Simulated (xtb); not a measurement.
H$_{4}$Cl$_{4}$Ga$_{2}$N$_{2}$, singlet, geometry from GFN2-xTB (such geometries of metal compounds can be far from the true shape), atoms displaced at random by about 0.1 Å a coordinate; GFN1-xTB with ALPB(dmso) in xtb 6.7.1.

Input for xtb:
```
$ xtb mol.xyz --gfn 1 --opt --alpb dmso --json

# file mol.xyz
12

Ga     1.49890756    -0.15541870     0.01429282
Ga    -1.37721922    -0.09933291    -0.11711565
N      0.04211662     1.32740769    -0.06761938
H      0.04081938     2.10909123    -0.63418899
H      0.04256424     2.23249460     0.62992952
Cl     2.39381086    -0.13360365     1.87623886
Cl     2.46806990    -0.18856159    -1.91081984
N     -0.18647044    -1.40036183     0.12447496
H     -0.05081410    -1.99810804    -0.74878226
H      0.08008182    -1.95503051     0.90604713
Cl    -2.29444723     0.25485562     1.89893653
Cl    -2.33895432    -0.17284346    -1.96734334
```

Task: What does xtb print? Leave out banner, timings and long lists.

Result: 
```
   ID    Z sym.   atoms
    1   31 Ga     1, 2
    2    7 N      3, 8
    3    1 H      4, 5, 9, 10
    4   17 Cl     6, 7, 11, 12

           -------------------------------------------------
          |                Calculation Setup                |
           -------------------------------------------------

           -------------------------------------------------
          |                 G F N 1 - x T B                 |
           -------------------------------------------------

      * Solvation model:               ALPB
        Solvent                        dmso
        Parameter file                 internal GFN1-xTB/ALPB
        Dielectric constant                4.6680E+01
        Reference state                gsolv [1 M gas/solution]
        Free energy shift                  7.6243E-03 Eh       4.7843E+00 kcal/mol
        Temperature                        2.9815E+02 K
        Density                            1.1000E+00 kg/L
        Solvent mass                       7.8130E+01 g/mol
        Interaction kernel             P16
        Born radius scaling (c1)           1.7672E+00
        Born radii integrator          GBOBC
        Born offset                        0.0000E+00 a0       0.0000E+00 AA
        H-bond correction              true
        Ion screening                  false
        Surface tension                    1.0000E-05 Eh       1.5569E+01 dyn/cm
        Grid points                               230 per atom

          ...................................................
          :                      SETUP                      :
          :.................................................:
          :  # basis functions                  76          :
          :  # atomic orbitals                  70          :
          :  # shells                           30          :
          :  # electrons                        48          :
          :  # halogen bonds                     8          :
          :  max. iterations                   250          :
          :  Hamiltonian                  GFN1-xTB          :
          :  restarted?                      false          :
          :  GBSA solvation                   true          :
          :  PC potential                    false          :
          :  electronic temp.          300.0000000     K    :
          :  accuracy                    1.0000000          :
          :  -> integral cutoff          0.2500000E+02      :
[...]
         :: total energy             -28.514031565468 Eh    ::
 * total energy  :   -28.5140316 Eh     change       -0.5222489E-12 Eh
 * total energy  :   -28.5578088 Eh     change       -0.4377723E-01 Eh
 * total energy  :   -28.5707088 Eh     change       -0.1289997E-01 Eh
 * total energy  :   -28.5740840 Eh     change       -0.3375211E-02 Eh
 * total energy  :   -28.5755452 Eh     change       -0.1461216E-02 Eh
 * total energy  :   -28.5759952 Eh     change       -0.4500453E-03 Eh
 * total energy  :   -28.5762195 Eh     change       -0.2242139E-03 Eh
 * total energy  :   -28.5763379 Eh     change       -0.1184967E-03 Eh
 * total energy  :   -28.5763683 Eh     change       -0.3033901E-04 Eh
 * total energy  :   -28.5763772 Eh     change       -0.8895847E-05 Eh
 * total energy  :   -28.5763818 Eh     change       -0.4663316E-05 Eh
   *** GEOMETRY OPTIMIZATION CONVERGED AFTER 11 ITERATIONS ***
         :: total energy             -28.576381844922 Eh    ::
[...]

  Mulliken/CM5 charges         n(s)   n(p)   n(d)
     1Ga    0.49206  0.55443   1.007  1.031  0.470
     2Ga    0.49198  0.55403   1.008  1.031  0.470
     3N    -0.51214 -0.97975   1.483  4.029  0.000
     4H     0.24281  0.43604   0.757  0.000  0.000
     5H     0.24246  0.43599   0.758  0.000  0.000
     6Cl   -0.23229 -0.22300   1.887  5.351 -0.006
     7Cl   -0.23327 -0.22394   1.887  5.352 -0.006
     8N    -0.51224 -0.97955   1.483  4.029  0.000
     9H     0.24264  0.43575   0.757  0.000  0.000
    10H     0.24254  0.43591   0.757  0.000  0.000
    11Cl   -0.23295 -0.22363   1.887  5.352 -0.006
    12Cl   -0.23160 -0.22229   1.887  5.351 -0.006

Wiberg/Mayer (AO) data.
largest (>0.10) Wiberg bond orders for each atom

 ---------------------------------------------------------------------------
     #   Z sym  total        # sym  WBO       # sym  WBO       # sym  WBO
 ---------------------------------------------------------------------------
     1  31 Ga   3.572 --     6 Cl   1.121     7 Cl   1.120     8 N    0.594
                             3 N    0.593     2 Ga   0.102
     2  31 Ga   3.572 --    12 Cl   1.122    11 Cl   1.121     3 N    0.593
                             8 N    0.592     1 Ga   0.102
     3   7 N    3.294 --     5 H    0.909     4 H    0.909     2 Ga   0.593
                             1 Ga   0.593
     4   1 H    0.941 --     3 N    0.909
     5   1 H    0.942 --     3 N    0.909
     6  17 Cl   1.280 --     1 Ga   1.121
     7  17 Cl   1.279 --     1 Ga   1.120
     8   7 N    3.294 --     9 H    0.909    10 H    0.909     1 Ga   0.594
                             2 Ga   0.592
     9   1 H    0.941 --     8 N    0.909
    10   1 H    0.942 --     8 N    0.909
    11  17 Cl   1.279 --     2 Ga   1.121
    12  17 Cl   1.281 --     2 Ga   1.122
 ---------------------------------------------------------------------------

Topologies differ in total number of bonds
Writing topology from bond orders to xtbtopo.mol

 dipole moment from electron density (au)
     X       Y       Z
  -0.0095   0.0035   0.0473  total (Debye):    0.123

optimized geometry written to: xtbopt.xyz

           -------------------------------------------------
          | TOTAL ENERGY              -28.576381844922 Eh   |
          | GRADIENT NORM               0.000952743261 Eh/α |
          | HOMO-LUMO GAP               5.690849167092 eV   |
           -------------------------------------------------

normal termination of xtb
```
